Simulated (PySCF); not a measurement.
C₂H₈Si, SMILES C[SiH2]C. Atoms are numbered in the order given.

```xyz
11

Si     0.0000     0.0000    -0.5500
C      1.5525     0.0000     0.5124
C     -1.5525     0.0000     0.5124
H      0.0000     1.2076    -1.4373
H      0.0000    -1.2076    -1.4373
H      1.5877    -0.8906     1.1608
H      2.4626     0.0000    -0.1083
H      1.5877     0.8906     1.1608
H     -2.4626     0.0000    -0.1083
H     -1.5877    -0.8906     1.1608
H     -1.5877     0.8906     1.1608
```

Coordinates come from a r2SCAN-D4/def2-SVP optimisation. The isomer is the one that the SMILES or the coordinates give; other isomers of the formula were not compared.

The numbers are results of PySCF with PBE0/def2-TZVPD, not measurements.

Mulliken values depend strongly on the basis, most of all with diffuse functions as here. ESP charges are fitted to the potential on shells at 1.4 to 2.0 van der Waals radii. Atomic charges (e):

```
atom    IAO  Mulliken  ESP fit  meta-Löwdin
----  -----  --------  -------  -----------
Si1    0.80      0.04     0.75          [?]
C2    -0.73     -0.60    -0.72          [?]
C3    -0.73     -0.60    -0.72          [?]
H4    -0.14     -0.03    -0.18          [?]
H5    -0.14     -0.03    -0.18          [?]
H6     0.16      0.21     0.18          [?]
H7     0.16      0.19     0.17          [?]
H8     0.16      0.21     0.18          [?]
H9     0.16      0.19     0.17          [?]
H10    0.16      0.21     0.18          [?]
H11    0.16      0.21     0.18          [?]
```

**Question.** Complete the blanks. (An estimate is asked for; the answer gives what the named calculation found.)

**Answer.** 
- Si1, meta-Löwdin: 0.65
- C2, meta-Löwdin: -0.60
- C3, meta-Löwdin: -0.60
- H4, meta-Löwdin: -0.11
- H5, meta-Löwdin: -0.11
- H6, meta-Löwdin: 0.13
- H7, meta-Löwdin: 0.13
- H8, meta-Löwdin: 0.13
- H9, meta-Löwdin: 0.13
- H10, meta-Löwdin: 0.13
- H11, meta-Löwdin: 0.13
